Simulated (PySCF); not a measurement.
Geometry (Å), atoms numbered from 1 in this order:
```xyz
20

C     2.3631   -0.2785   -0.7351
C     1.3761   -0.9176    0.2431
C     0.2693    0.0367    0.5921
C     0.4985    1.0431    1.6107
O    -0.2895    1.8840    1.9524
Cl    2.0642    1.0213    2.4211
C    -0.9441    0.0648    0.0006
Si   -1.3990   -1.1897   -1.3455
Si   -2.2280    1.3688    0.5389
H     3.1415   -0.9901   -0.9993
H     2.8319    0.5952   -0.2895
H     1.8504    0.0304   -1.6433
H     1.9089   -1.2151    1.1476
H     0.9491   -1.8128   -0.2104
H    -1.4628   -2.5200   -0.7303
H    -2.6948   -0.8392   -1.9175
H    -0.3901   -1.1821   -2.4092
H    -3.4006    1.0588   -0.3024
H    -1.7985    2.7091    0.1565
H    -2.6506    1.1439    1.9165
```

- geometry: GFN2-xTB
- NMR shieldings at PBE0/pcSseg-1/GIAO
- run in PySCF 2.14.0 with density-fitted response routines
- one averaged value for each set of equivalent atoms, non-relativistic Hamiltonian, single conformer, in vacuum

Scale: TMS for $^{13}$C (186.93 ppm), $^{1}$H (31.72 ppm), $^{29}$Si (349.16 ppm); $^{17}$O (336.08 ppm) against H2O; $^{35}$Cl (949.78 ppm) vs HCl (reference shieldings calculated alike).

```csv
atoms,nucleus,count,Hirshfeld charge,δ (ppm)
C3,$^{13}$C,1,0.00,166.2
C1,$^{13}$C,1,-0.12,16.5
H10/H11/H12,$^{1}$H,3,0.04,?
H15/H16/H17,$^{1}$H,3,-0.07,?
H18/H19/H20,$^{1}$H,3,-0.08,4.39
O5,$^{17}$O,1,-0.15,576.6
H13/H14,$^{1}$H,2,0.04,2.89
C2,$^{13}$C,1,-0.07,34.5
C7,$^{13}$C,1,-0.14,181.0
Si8,$^{29}$Si,1,0.32,?
C4,$^{13}$C,1,0.18,181.0
Si9,$^{29}$Si,1,0.27,-71.6
Cl6,$^{35}$Cl,1,-0.01,?
```

Fill in the missing shifts.

Answers


- H15/H16/H17: 4.46 ppm, hydrogen on a silicon bonded to C
- H10/H11/H12: 1.30 ppm, hydrogen on a methyl carbon
- Cl6: 413 ppm, chlorine bonded to C
- Si8: -75.4 ppm, silicon bonded to C, 3 H

Carbons that carry Cl, above all several Cl atoms, come out too deshielded, partly because spin–orbit coupling is missing. Shifts are as computed. Against solution values, carbons near 30 ppm lie about +3 ppm off and those near 130 ppm about +5 ppm; carbons on Cl a further +6 ppm. Of 1211 compounds with measured shifts, 218 miss one by over three times the rms of a fit or turn the order of signals round; such compounds aren't used in these exercises. Unscaled 17O shifts of doubly bonded oxygen tend to come out too high, by tens of ppm or more. Experimental scales use liquid or dissolved standards, which lie at an offset from isolated H2O (liquid H2O: subtract about 36 ppm).

Timing: the PBE0/pcSseg-1 NMR shielding run behind this (20 atoms in its input) took 66 s of wall time on one thread of Arm Neoverse V1, with a peak memory of 1 GiB. The host was shared, so the time is rough.
